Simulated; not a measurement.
Problem. Db3+, configuration [Rn] 5f14 6d2 (the NIST ground configuration). Method: scalar-relativistic Kohn-Sham, PBE, spin-unpolarised, spherical densities, finite nucleus; Fermi nuclear charge, rms radius 5.96 fm (estimated from 0.836 A^(1/3) + 0.57 fm); computed with a radial shooting solver on a logarithmic mesh with Libxc functionals. Some entries of the table are withheld. Estimate them.

| orbital | occ. | eigenvalue (eV) | <1/r> (bohr^-1) |
|---|---|---|---|
| 1s | 2 | -161656.1 | (1) |
| 2s | 2 | -31926.46 | 37.73 |
| 2p | 6 | (2) | (3) |
| 3s | 2 | -8411.662 | 13.66 |
| 3p | 6 | -6551.299 | 11.20 |
| 3d | 10 | -5260.722 | 10.19 |
| 4s | 2 | -2326.164 | 5.990 |
| 4p | 6 | -1722.185 | 5.039 |
| 4d | 10 | -1230.271 | (4) |
| 4f | 14 | -749.2637 | 4.187 |
| 5s | 2 | -577.9552 | 2.803 |
| 5p | 6 | -381.2693 | 2.345 |
| 5d | 10 | -208.4755 | 1.982 |
| 6s | 2 | -110.9487 | 1.209 |
| 6p | 6 | -63.7607 | 0.9278 |
| 5f | 14 | -50.6693 | 1.468 |
| 6d | 2 | -27.3321 | 0.6111 |

Solution. 
(1) 1s <1/r> (bohr^-1): 159.7
(2) 2p eigenvalue (eV): -25030.13
(3) 2p <1/r> (bohr^-1): 28.72
(4) 4d <1/r> (bohr^-1): 4.531

Run time: the calculation behind this took 0.14 s (wall time) on one thread (processor not recorded).
